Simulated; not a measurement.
Reactions of `[F][Cd][O][SiH3]`.

Calculated with an electronic-structure code (gas phase, PBE0-D4/def2-TZVP geometries, no zero-point term in ΔE). CCSD(T)/CBS adds triple-zeta CCSD(T) − MP2 to the extrapolated MP2 energy (def2 sets, frozen cores). This one scheme is used for every species. Elements past krypton have def2 core potentials. For Br, Cd outer-core shells are correlated without core-valence functions, which leaves a few kJ/mol of doubt a bond. Scalar relativity is left out up to krypton. One conformer a species, not always the lowest.

(1) Order these by ΔE at CCSD(T)/CBS, lowest first. (Best estimate.)
A. `[F][Cd][O][SiH3]` + HBr → `[F][Cd][Br]` + `O[SiH3]`
B. `[F][Cd][O][SiH3]` + `BOCCC` → `C[CH2][Cd][F]` + `BOCO[SiH3]`
C. `[F][Cd][O][SiH3]` + `O[SiH3]` → `[SiH3][O][Cd][O][SiH3]` + H–F
D. `[F][Cd][O][SiH3]` + `COBF` → `C[O][Cd][F]` + `FBO[SiH3]`
E. `[F][Cd][O][SiH3]` + H₂O → `[OH][Cd][F]` + `O[SiH3]`
F. `[F][Cd][O][SiH3]` + `C[SiH2]C(F)Br` → `[SiH3][O][Cd][Br]` + `C[SiH2]C(F)F`
G. `[F][Cd][O][SiH3]` + `CS[Si](F)(F)Cl` → `[SiH3][O][Cd][Cl]` + `CS[Si](F)(F)F`

Largest T1 diagnostic: 0.018, for `C[O][Cd][F]`.

Results:

(1) G (-140.8 kJ/mol), A (-121.3 kJ/mol), F (-95.2 kJ/mol), C (+3.0 kJ/mol), E (+21.9 kJ/mol), D (+31.8 kJ/mol), B (+65.8 kJ/mol).

Wall times of runs on species here: PBE0-D4/def2-TZVP vibrational analysis (17 runs), 0.8 s to 3.2 min each. They ran on 2 to 4 threads of various AMD EPYC and Arm Neoverse processors (where recorded), plus one NVIDIA H100 GPU for one of the runs. Some shared hosts and GPUs; development build.
